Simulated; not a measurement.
The astatine ion At3+, 82 electrons, occupied as [Hg] 6p2 (the NIST ground configuration). Calculated with a radial shooting solver on a logarithmic mesh with Libxc functionals: Dirac Kohn-Sham, PBEsol, spin-unpolarised, spherical densities, finite nucleus; open shells fill j = l - 1/2 first; Fermi nuclear charge, rms radius 5.5391 fm.

Normalised radial functions P(r) = r R(r) (large component), r in bohr:

r,5d3/2
0.0006895,0.0000
0.001079,0.0000
0.001689,0.0001
0.002644,0.0003
0.004138,0.0010
0.006477,0.0028
0.01014,0.0084
0.01587,0.0241
0.02483,0.0652
0.03918,0.1585
0.06133,0.3055
0.09599,0.3947
0.1502,0.1536
0.2352,-0.4119
0.3681,-0.4742
0.5761,0.4147
0.9017,1.0855
1.411,0.7590
2.209,0.2203
3.485,0.0205
5.455,0.0004

5d3/2: eigenvalue -70.759 eV, 2 radial nodes at r = 0.171, 0.483 bohr, <r> = 1.10 bohr, 90 % of the charge inside 1.62 bohr.

The calculation behind this needed 0.16 s on one thread (processor not recorded).
